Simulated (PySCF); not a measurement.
A side-by-side comparison of computed properties.

First species: Ge(SMe)H3, CH₆GeS.
InChI=1S/CH6GeS/c1-3-2/h1-2H3

Second species: Au(CO)(vinyl), C3H3AuO (singlet state).
SMILES: `C=[CH][Au]<-[C-]#[O+]`

Levels: CAM-B3LYP/def2-SVPD for dipole moment, HOMO energy, LUMO energy, HOMO–LUMO gap and static isotropic polarisability; TDDFT CAM-B3LYP/def2-SVPD for lowest singlet excitation; TDA CAM-B3LYP/def2-SVPD for lowest triplet excitation (Tamm–Dancoff); PBE0-D3(BJ)/def2-SVP for rotational constant A and rotational constant C. Geometries: PBE0-D3(BJ)/def2-SVP. All species are isolated and taken at one optimised geometry (atoms past krypton carry core potentials, spin–orbit coupling is left out). Electronic properties by PySCF.

```
                                property    column X    column Y
                           dipole moment      1.51 D      2.18 D
                             HOMO energy    -8.10 eV    -8.48 eV
                             LUMO energy     0.65 eV    -1.10 eV
                           HOMO–LUMO gap     8.75 eV     7.38 eV
               lowest singlet excitation     5.32 eV     4.41 eV
lowest triplet excitation (Tamm–Dancoff)     4.92 eV     3.78 eV
         static isotropic polarisability     67.4 au     73.5 au
                   rotational constant A  13.330 GHz  34.830 GHz
                   rotational constant C   2.371 GHz   1.296 GHz
```

Which column belongs to which species?

Column X is the first species and column Y the second. The first has 9 atoms and 60 electrons, the second 8 and 108.

How does each property change from the first species to the second?

dipole moment +0.67 D; HOMO energy -0.38 eV; LUMO energy -1.75 eV; HOMO–LUMO gap -1.37 eV; lowest singlet excitation -0.91 eV; lowest triplet excitation (Tamm–Dancoff) -1.14 eV; static isotropic polarisability +6.1 au; rotational constant A +21.500 GHz; rotational constant C -1.075 GHz.

On the first: No computed singlet falls in the visible range (750 to 380 nm, 1.65 to 3.26 eV); S1 lies 2.06 eV above its blue end. S1 lies 3.43 eV below the HOMO–LUMO gap; its leading configuration is HOMO→LUMO, weight 0.77. The calculation is non-relativistic and has no spin–orbit coupling, an omission that weighs most on germanium.

On the second: The vertical singlet–triplet gap S1 − T1 is 0.63 eV (TDDFT singlet less Tamm–Dancoff triplet; S1: HOMO−1→LUMO, weight 0.94; T1: HOMO→LUMO, weight 0.62). In wavenumbers S1 is 35600 cm⁻¹ (1 eV = 8065.54 cm⁻¹). Atoms past krypton carry effective core potentials; spin–orbit coupling is left out.

Wall time of the runs with 8 to 9 atoms in the input: PBE0-D3(BJ)/def2-SVP geometry optimisation (2 runs), 14 to 41 s each; TDDFT CAM-B3LYP/def2-SVPD (2 runs), 13 to 55 s each. They ran on one thread (processor not recorded). This isn't a like-for-like benchmark.
